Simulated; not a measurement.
Task: Charge is removed step by step from the 4p down level of neutral selenium, starting from [Ar] 3d10 4s2 4p(up 3, down 1). Calculated with a radial shooting solver on a logarithmic mesh with Libxc functionals: scalar-relativistic Kohn-Sham, PBE, spin-polarised, spherical densities, point nucleus. At the starting occupation the eigenvalue is -5.605 eV. Estimate the energy to remove one whole electron from this level, the eigenvalue at the end, and how far E(n) bends from a straight line.

Result: Delta-SCF 9.517 eV; final eigenvalue -13.588 eV; the deviation from the straight line is -1.000 eV at 0.5 electron removed, the largest on the grid computed. Slater's transition state (half an electron removed) gives 9.480 eV. Integrating minus the eigenvalue over the occupation (Janak's theorem) gives 9.519 eV. In this scalar-relativistic scheme the density is built from large components alone, so the theorem holds only approximately. The mean slope of the eigenvalue, de/dn, is 7.98 eV per electron. Ionisation energy of Se in the NIST Atomic Spectra Database: 9.752 eV (measured).

Timing: 9 timed runs behind this needed 0.13 to 0.14 s of wall time each (median 0.14 s), on one thread (processor not recorded).
